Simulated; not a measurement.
Start from `CC1N[SiH2]1` and change one atom or group to get `SC1N[SiH2]1`.

PBE0-D4/def2-TZVP geometries, multiplicity 1. Each molecule was computed in one conformer, which needn't be the lowest.

```tsv
property	`CC1N[SiH2]1`
HOMO–LUMO gap (PBE/def2-TZVPP) / eV	4.58
zero-point energy (PBE0-D4/def2-TZVP) / kJ/mol	228.2
ideal-gas entropy at 298 K and 1 bar (rigid rotor, harmonic PBE0-D4/def2-TZVP) / J/(mol·K)	300
HOMO energy (B3LYP/def2-TZVPP) / eV	-6.49
LUMO energy (B3LYP/def2-TZVPP) / eV	-0.32
HOMO energy (PBE0/def2-TZVPP) / eV	-6.71
```

(1) Give the same properties after the change, and the shifts. (Best estimate.)

Answers

(1) The program gave:
```csv
property,`SC1N[SiH2]1`,shift
HOMO–LUMO gap (PBE/def2-TZVPP) / eV,4.45,-0.13
zero-point energy (PBE0-D4/def2-TZVP) / kJ/mol,154.0,-74.2
"ideal-gas entropy at 298 K and 1 bar (rigid rotor, harmonic PBE0-D4/def2-TZVP) / J/(mol·K)",307,7
HOMO energy (B3LYP/def2-TZVPP) / eV,-6.69,-0.20
LUMO energy (B3LYP/def2-TZVPP) / eV,-0.65,-0.33
HOMO energy (PBE0/def2-TZVPP) / eV,-6.93,-0.22
```

With PBE0 the HOMO falls by 0.22 eV and the LUMO falls by 0.34 eV, so the gap narrows by about 0.12 eV. PBE moves the HOMO by -0.21 eV and ωB97M-V by -0.20 eV. The zero-point energy changes by -74.2 kJ/mol with -6 modes.

B3LYP here is the variant with VWN-RPA as its local correlation; programs differ in this.

Positive LUMOs are unbound, so they and the gaps depend on the basis.

Wall-clock times of runs on species here (9 to 11 atoms): PBE0-D4/def2-TZVPP single point (2 runs), 4 to 4.2 s each; B97M-V/def2-TZVPP single point (2 runs), 14 to 15 s each; wB97M-V/def2-TZVPP single point (2 runs), 17 s each; PBE0-D4/def2-TZVP relaxation (2 runs), 34 to 39 s each; PBE0-D4/def2-TZVP vibrational analysis (2 runs), 2.7 to 3.3 min each. They ran on 2 threads of Arm Neoverse V1. The hosts were shared with other jobs. The program was a development build.
